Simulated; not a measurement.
All-electron atom: Rg in [Rn] 5f12 6d10 7s1 7p2 (a chosen configuration; the ground configuration is not known).

Calculated with a radial shooting solver on a logarithmic mesh with Libxc functionals: Dirac Kohn-Sham, PBE, spin-unpolarised, spherical densities, finite nucleus; open shells fill j = l - 1/2 first; Fermi nuclear charge, rms radius 6.05 fm (estimated from 0.836 A^(1/3) + 0.57 fm).

Energy parts (hartree):
| part | energy |
|---|---|
| total | -46192.5815 |
| kinetic | 65257.3926 |
| electron-nucleus | -127227.5682 |
| Hartree | 16466.5561 |
| exchange-correlation | -688.9621 |

Orbitals (lengths in bohr, moments of r in powers of bohr):
| orbital | occ. | eigenvalue (hartree) | <r^2> | small-component weight |
|---|---|---|---|---|
| 1s1/2 | 2 | -6862.336 | 0.0001456 | 2.01e-01 |
| 2s1/2 | 2 | -1388.308 | 0.002070 | 4.95e-02 |
| 2p1/2 | 2 | -1352.993 | 0.001336 | 5.02e-02 |
| 2p3/2 | 4 | -974.5355 | 0.002484 | 3.81e-02 |
| 3s1/2 | 2 | -371.3272 | 0.01367 | 1.74e-02 |
| 3p1/2 | 2 | -353.8438 | 0.01193 | 1.75e-02 |
| 3p3/2 | 4 | -262.5773 | 0.01790 | 1.39e-02 |
| 3d3/2 | 4 | -234.9068 | 0.01311 | 1.38e-02 |
| 3d5/2 | 6 | -219.1271 | 0.01463 | 1.30e-02 |
| 4s1/2 | 2 | -105.8281 | 0.06152 | 6.76e-03 |
| 4p1/2 | 2 | -97.25561 | 0.05967 | 6.69e-03 |
| 4p3/2 | 4 | -71.35608 | 0.08380 | 5.31e-03 |
| 4d3/2 | 4 | -57.94859 | 0.07967 | 5.07e-03 |
| 4d5/2 | 6 | -53.72217 | 0.08656 | 4.79e-03 |
| 4f5/2 | 6 | -36.12492 | 0.07438 | 4.43e-03 |
| 4f7/2 | 8 | -34.88620 | 0.07741 | 4.32e-03 |
| 5s1/2 | 2 | -27.55266 | 0.2385 | 2.55e-03 |
| 5p1/2 | 2 | -23.73277 | 0.2475 | 2.44e-03 |
| 5p3/2 | 4 | -16.34949 | 0.3434 | 1.89e-03 |
| 5d3/2 | 4 | -10.75230 | 0.3878 | 1.65e-03 |
| 5d5/2 | 6 | -9.69094 | 0.4215 | 1.54e-03 |
| 6s1/2 | 2 | -5.10647 | 0.9805 | 7.71e-04 |
| 6p1/2 | 2 | -3.72139 | 1.118 | 6.79e-04 |
| 5f5/2 | 6 | -3.09352 | 0.5785 | 1.13e-03 |
| 5f7/2 | 6 | -2.86857 | 0.6051 | 1.08e-03 |
| 6p3/2 | 4 | -2.13809 | 1.676 | 4.62e-04 |
| 6d3/2 | 4 | -0.54446 | 2.913 | 2.72e-04 |
| 7s1/2 | 1 | -0.42416 | 6.373 | 1.19e-04 |
| 6d5/2 | 6 | -0.41448 | 3.407 | 2.35e-04 |
| 7p1/2 | 2 | -0.15742 | 10.89 | 6.79e-05 |
| 7p3/2 | 0 | -0.05468 | 24.47 | 2.73e-05 |

The highest occupied level is 7p1/2 at -4.284 eV. The electron density at the nucleus is 3.199e+07 e/bohr^3. The density falls to 0.001 e/bohr^3 at r = 4.61 bohr.

Timing: the calculation behind this took 0.29 s on one thread (processor not recorded).
